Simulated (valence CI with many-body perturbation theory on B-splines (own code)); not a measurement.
# Cf⁹¹⁺: E2, E3, M1, M2 decay

Computed by relativistic CI+MBPT: five valence electrons over a frozen Dirac-Fock core [He], a basis of 11 s, 11 p, 10 d, 8 f, 5 g, 2 h functions for each j, with the one-electron correlation potential Σ1 (screened to all orders), the two-electron term Σ2, the three-electron term Σ3, Breit, model QED; selected single and double excitations, second order for the rest, scaled by the run's own slope (own B-spline code, finite nucleus).

No measured spectrum was set against this ion. As an estimate, large intervals hold to a few tenths of a per cent, small ones and those within an open d or f shell to about a per cent. Among the levels kept, up to 7700 cm⁻¹ of a level comes from second order outside the variational space, and about a tenth of that is noise between levels of different J, which matters for small intervals.

Lines 51 to 100 of 103 in falling wavelength, among levels below 27896 eV, chosen from the decays that carry over 1 % of a level's rate. Wavelengths and rates use the calculated energies. Electric multipoles are in the length gauge, E1 and E2 with the static RPA response of the core. S is in atomic units (e²a₀⁴ for E2 and M2, e²a₀⁶ for E3), for M1 in squared Bohr magnetons. Weak lines are less certain than strong ones. Lines between different terms over intervals too small for the method are left out, as are lines whose strength nearly cancels.

Levels are named by their leading jj configuration (3d3/2^4 stands for four electrons in 3d with j = 3/2), which in mixed levels can hold well under half, so a name can repeat and another be missing. Letters in brackets count levels of one name in rising energy.

```csv
λ vac (nm),Upper,Lower,Type,A (s⁻¹),S (a.u.)
0.08021,(2s^2 2p1/2 2p3/2 3p1/2) J=3/2 [b],(2s^2 2p1/2 2p3/2^2) J=3/2,M1,5.46e+11,4.18e-02
0.08009,(2s^2 2p3/2^2 3p1/2) J=1/2,(2s^2 2p3/2^3) J=3/2,E2,7.48e+12,4.40e-06
0.08009,(2s^2 2p3/2^2 3p1/2) J=1/2,(2s^2 2p3/2^3) J=3/2,M1,6.00e+11,2.28e-02
0.07409,(2s 2p1/2^2 2p3/2 3p3/2) J=7/2,(2s 2p1/2^2 2p3/2^2) J=3/2,E2,3.01e+11,4.80e-07
0.07337,(2s 2p1/2^2 2p3/2 3p3/2) J=7/2,(2s 2p1/2^2 2p3/2^2) J=5/2,E2,2.88e+12,4.37e-06
0.07332,(2s^2 2p1/2 2p3/2 3p3/2) J=3/2 [b],(2s^2 2p1/2 2p3/2^2) J=1/2,E2,3.03e+12,2.29e-06
0.07328,(2s^2 2p1/2 2p3/2 3p3/2) J=5/2 [b],(2s^2 2p1/2 2p3/2^2) J=1/2,E2,3.12e+12,3.53e-06
0.07324,(2s^2 2p1/2 2p3/2 3d5/2) J=7/2 [a],(2s 2p1/2^2 2p3/2^2) J=5/2,E2,2.61e+12,3.93e-06
0.07323,(2s 2p1/2^2 2p3/2 3p3/2) J=1/2 [b],(2s 2p1/2^2 2p3/2^2) J=3/2,E2,9.55e+12,3.59e-06
0.07316,(2s^2 2p1/2^2 3p3/2) J=3/2,(2s^2 2p1/2^2 2p3/2) J=3/2,E2,7.82e+12,5.85e-06
0.07315,(2s^2 2p1/2 2p3/2 3p3/2) J=5/2 [a],(2s^2 2p1/2 2p3/2^2) J=5/2,E2,1.24e+12,1.39e-06
0.07313,(2s^2 2p1/2 2p3/2 3p3/2) J=1/2 [a],(2s^2 2p1/2 2p3/2^2) J=5/2,E2,1.69e+12,6.30e-07
0.07311,(2s^2 2p1/2 2p3/2 3p3/2) J=3/2 [a],(2s^2 2p1/2 2p3/2^2) J=5/2,E2,4.19e+12,3.12e-06
0.07309,(2s^2 2p1/2 2p3/2 3p3/2) J=7/2,(2s^2 2p1/2 2p3/2^2) J=5/2,E2,5.61e+12,8.37e-06
0.07306,(2s^2 2p1/2 2p3/2 3p3/2) J=5/2 [a],(2s^2 2p1/2 2p3/2^2) J=3/2,E2,4.96e+12,5.53e-06
0.07304,(2s^2 2p1/2 2p3/2 3p3/2) J=1/2 [a],(2s^2 2p1/2 2p3/2^2) J=3/2,E2,4.66e+12,1.73e-06
0.07303,(2s^2 2p1/2 2p3/2 3p3/2) J=3/2 [a],(2s^2 2p1/2 2p3/2^2) J=3/2,E2,1.84e+12,1.36e-06
0.07301,(2s^2 2p1/2 2p3/2 3p3/2) J=7/2,(2s^2 2p1/2 2p3/2^2) J=3/2,E2,6.32e+11,9.37e-07
0.07274,(2s^2 2p1/2 2p3/2 3p3/2) J=1/2 [b],(2s^2 2p1/2 2p3/2^2) J=5/2,E2,1.03e+13,3.75e-06
0.07266,(2s^2 2p1/2 2p3/2 3p3/2) J=1/2 [b],(2s^2 2p1/2 2p3/2^2) J=3/2,E2,5.44e+12,1.97e-06
0.07123,(2s 2p1/2^2 2p3/2 3d5/2) J=9/2,(2s 2p1/2^2 2p3/2^2) J=5/2,M2,7.63e+11,1.25e-06
0.07123,(2s 2p1/2^2 2p3/2 3d5/2) J=9/2,(2s 2p1/2^2 2p3/2^2) J=5/2,E3,5.02e+10,1.49e-07
0.07104,(2s 2p1/2^2 2p3/2 3p3/2) J=7/2,(2s^2 2p1/2 2p3/2^2) J=3/2,M2,3.22e+11,4.16e-07
0.07099,(2s^2 2p1/2 2p3/2 3d5/2) J=9/2,(2s^2 2p1/2 2p3/2^2) J=5/2,M2,7.65e+11,1.23e-06
0.07099,(2s^2 2p1/2 2p3/2 3d5/2) J=9/2,(2s^2 2p1/2 2p3/2^2) J=5/2,E3,5.11e+10,1.48e-07
0.05537,(2s^2 2p1/2 2p3/2 3p3/2) J=5/2 [a],(2s^2 2p1/2^2 2p3/2) J=3/2,E2,1.62e+12,4.52e-07
0.05537,(2s^2 2p1/2 2p3/2 3p3/2) J=5/2 [a],(2s^2 2p1/2^2 2p3/2) J=3/2,M1,6.71e+11,2.53e-02
0.05536,(2s^2 2p1/2 2p3/2 3p3/2) J=1/2 [a],(2s^2 2p1/2^2 2p3/2) J=3/2,E2,3.58e+12,3.32e-07
0.05536,(2s^2 2p1/2 2p3/2 3p3/2) J=1/2 [a],(2s^2 2p1/2^2 2p3/2) J=3/2,M1,4.47e+11,5.62e-03
0.05535,(2s^2 2p1/2 2p3/2 3p3/2) J=3/2 [a],(2s^2 2p1/2^2 2p3/2) J=3/2,E2,7.07e+12,1.31e-06
0.05534,(2s^2 2p1/2 2p3/2 3p3/2) J=7/2,(2s^2 2p1/2^2 2p3/2) J=3/2,E2,8.18e+12,3.03e-06
0.05525,(2s^2 2p1/2 2p3/2 3p3/2) J=3/2 [b],(2s^2 2p1/2^2 2p3/2) J=3/2,E2,8.46e+11,1.56e-07
0.05525,(2s^2 2p1/2 2p3/2 3p3/2) J=3/2 [b],(2s^2 2p1/2^2 2p3/2) J=3/2,M1,7.11e+11,1.78e-02
0.05523,(2s^2 2p1/2 2p3/2 3p3/2) J=5/2 [b],(2s^2 2p1/2^2 2p3/2) J=3/2,E2,6.40e+12,1.76e-06
0.05513,(2s^2 2p1/2 2p3/2 3p3/2) J=1/2 [b],(2s^2 2p1/2^2 2p3/2) J=3/2,E2,4.50e+12,4.09e-07
0.05420,(2s 2p1/2^2 2p3/2 3p3/2) J=7/2,(2s^2 2p1/2^2 2p3/2) J=3/2,M2,8.69e+11,2.90e-07
0.05413,(2s^2 2p1/2^2 4p3/2) J=3/2,(2s^2 2p1/2^2 2p3/2) J=3/2,E2,3.60e+12,5.96e-07
0.05412,(2s^2 2p1/2 2p3/2 3d5/2) J=9/2,(2s^2 2p1/2^2 2p3/2) J=3/2,E3,1.74e+11,7.55e-08
0.05382,(2s 2p1/2^2 2p3/2 3d3/2) J=5/2 [a],(2s^2 2p1/2^2 2p3/2) J=3/2,E2,2.97e+13,7.18e-06
0.05380,(2s 2p1/2^2 2p3/2 3d3/2) J=7/2,(2s^2 2p1/2^2 2p3/2) J=3/2,E2,4.82e+13,1.55e-05
0.05362,(2s^2 2p1/2^2 4f5/2) J=5/2,(2s^2 2p1/2^2 2p3/2) J=3/2,E2,2.23e+13,5.30e-06
0.05350,(2s 2p1/2^2 2p3/2 3d3/2) J=3/2 [b],(2s^2 2p1/2^2 2p3/2) J=3/2,E2,3.67e+13,5.75e-06
0.05347,(2s 2p1/2^2 2p3/2 3d3/2) J=5/2 [b],(2s^2 2p1/2^2 2p3/2) J=3/2,E2,1.23e+13,2.88e-06
0.05346,(2s 2p1/2^2 2p3/2 3d3/2) J=1/2 [b],(2s^2 2p1/2^2 2p3/2) J=3/2,E2,5.02e+13,3.92e-06
0.05343,(2s^2 2p1/2^2 4f7/2) J=7/2,(2s^2 2p1/2^2 2p3/2) J=3/2,E2,4.10e+13,1.28e-05
0.05294,(2s 2p1/2^2 2p3/2 3d5/2) J=5/2 [a],(2s^2 2p1/2^2 2p3/2) J=3/2,E2,4.45e+13,9.92e-06
0.05290,(2s 2p1/2^2 2p3/2 3d5/2) J=3/2 [a],(2s^2 2p1/2^2 2p3/2) J=3/2,E2,9.01e+13,1.33e-05
0.05284,(2s 2p1/2^2 2p3/2 3d5/2) J=1/2,(2s^2 2p1/2^2 2p3/2) J=3/2,E2,9.06e+13,6.66e-06
0.05268,(2s 2p1/2^2 2p3/2 3d5/2) J=7/2 [b],(2s^2 2p1/2^2 2p3/2) J=3/2,E2,4.75e+13,1.38e-05
0.04833,(2s^2 2p1/2^2 5p3/2) J=3/2,(2s^2 2p1/2^2 2p3/2) J=3/2,E2,1.47e+12,1.38e-07
```

The calculation behind this took 2.4 min (wall time) on one thread of Arm Neoverse V1. The host was shared with other jobs, which can slow a run.
